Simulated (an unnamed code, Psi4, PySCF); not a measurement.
Gas-phase reaction in SMILES: [SiH]([SiH3])(C)C -> [SiH](C)([CH2-])[SiH3] + H+

Property: gas-phase deprotonation energy (enthalpy at 298 K), in kcal/mol. Terms: dispersion terms only where a functional's name holds one; frozen cores in correlated levels; non-relativistic; no spin-orbit coupling; LANL2DZ with its own core potentials from Na on; 6-311+G** with 5d, 6d on Na to Ar in the unnamed code; six Cartesian d functions in 6-31G* and its kin unless marked 5d. CBS marks a two-point X^-3 extrapolation of the correlation energy; Hartree-Fock from the larger set. First-principles rows: single points at B3LYP-D3(BJ) geometries (unnamed code), with unscaled harmonic terms from B3LYP/6-31G* (unnamed code) at its own minima. Sets without +, aug- or the D of def2-TZVPD hold no diffuse functions, which anions need.

Coupled cluster (unnamed code) is a level with limits of its own, used here on species with T1 under 0.025 (0.045 for open shells) and stable references: CCSD(T)/CBS(aug-cc-pV(T+d)Z,aug-cc-pV(Q+d)Z).

Value to compare with, CCSD(T)/CBS(aug-cc-pV(T+d)Z,aug-cc-pV(Q+d)Z) (unnamed code): 383.6 kcal/mol.

```
level                        program  gas-phase deprotonation energy (enthalpy at 298 K) (kcal/mol)  difference
--------------------  --------------  -------------------------------------------------------------  ----------
SVWN5/6-31G*                 unnamed                                                          384.8         1.2
PBE/STO-3G                   unnamed                                                          505.6       122.0
PBE/3-21G                    unnamed                                                          397.3        13.7
PBE/LANL2DZ                  unnamed                                                          393.4         9.8
PBE/6-31G*                   unnamed                                                          391.6         8.0
BP86/6-31G* (5d)               PySCF                                                          391.7         8.1
B3LYP/6-31G*                 unnamed                                                          396.6        13.0
B3LYP/6-31G**                unnamed                                                          397.2        13.6
B3LYP/cc-pVDZ                unnamed                                                          392.5         8.9
PBE0/6-311+G**               unnamed                                                          385.0         1.4
M06-2X/6-31G* (5d)             PySCF                                                          394.5        10.9
wB97X-D/6-311+G**               Psi4                                                          388.3         4.7
MP2/6-31G*                   unnamed                                                          398.6        15.0
r2SCAN-D4/def2-TZVPD  unnamed + dftd4                                                          382.9        -0.7
```

Among the 13 habitual levels, PBE/STO-3G lies farthest from CCSD(T)/CBS(aug-cc-pV(T+d)Z,aug-cc-pV(Q+d)Z) (unnamed code) (122.0 kcal/mol); 13 of 13 lie above it, and their mean absolute difference is 17.7 kcal/mol, the median 9.8. One case shows no general order.

The levels are drawn from those run, B3LYP/6-31G* more often than the rest, none by its result; left out are runs that failed, that the program found above a lower state of the same kind, or whose <S^2> lies over 0.5 above the pure value.
